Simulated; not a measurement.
Results of a calculation; reference values are marked as such.
Initial-state core-level shifts of neutral mendelevium when its valence configuration changes from [Rn] 5f13 7s2. Code: a radial shooting solver on a logarithmic mesh with Libxc functionals. Model: Dirac Kohn-Sham, PBE, spin-unpolarised, spherical densities, finite nucleus; open shells are shared between the two j in proportion to 2j + 1; Fermi nuclear charge, rms radius 5.89 fm (estimated from 0.836 A^(1/3) + 0.57 fm). Shifts are changes of the shell-averaged eigenvalues in eV (positive: less bound); the change of the density at the nucleus, which sets a Mossbauer isomer shift, is in e/bohr^3, on a base of 1.328e+07.

| valence | 1s | 3s | 4d | 5d | density at nucleus |
|---|---|---|---|---|---|
| 5f13.5 7s1.5 | +2.730 | +2.977 | +2.976 | +2.876 | -263 |
| 5f13 6d2 | -0.593 | -0.503 | -0.498 | -0.453 | -543 |
| 5f13 7s1 7p1 | -1.902 | -1.865 | -1.868 | -1.881 | -238 |
| 5f13 6d1 7s1 | -0.328 | -0.284 | -0.281 | -0.259 | -269 |
| 5f12 7s2 7p1 | -8.189 | -8.781 | -8.752 | -8.429 | +407 |
| 5f12 7s1 7p2 | -9.878 | -10.439 | -10.413 | -10.095 | +80 |
| 5f12 6d1 7s1 7p1 | -7.373 | -7.910 | -7.880 | -7.522 | +17 |
| 5f11 7s2 7p2 | -16.919 | -18.249 | -18.146 | -17.308 | +870 |

Time and hardware: 9 timed runs behind this took 0.2 to 0.28 s of wall time each (median 0.21 s), on one thread of Arm Neoverse V2. The hosts were shared with other jobs, which can slow a run.
